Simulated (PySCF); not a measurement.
formyl cation (CHO), SMILES C#[O+], charge +1. Heavy atoms are numbered as in [CH:1]#[O+:2]. Hydrogens are named by the atom that carries them.

Geometry: r2SCAN-D4/def2-TZVPD.

Computed with PBE/def2-TZVPD in PySCF.

Mulliken values depend strongly on the basis, most of all with diffuse functions as here. ESP charges are fitted to the potential on shells at 1.4 to 2.0 van der Waals radii. Atomic charges (e), one atom of each kind:

```json
[
 {"atom": "C1 (CH)", "Mulliken": "0.37", "ESP fit": "…", "IAO": "0.56", "meta-Löwdin": "0.56"},
 {"atom": "O2", "Mulliken": "0.22", "ESP fit": "…", "IAO": "0.10", "meta-Löwdin": "0.13"},
 {"atom": "H on C1", "Mulliken": "0.41", "ESP fit": "…", "IAO": "0.34", "meta-Löwdin": "0.31"}
]
```

### Question
Some entries are withheld; supply them. (Estimate from the structure and the level; the computed values follow.)

### Answer

- C1 (CH), ESP fit: 0.50
- O2, ESP fit: 0.15
- H on C1, ESP fit: 0.35
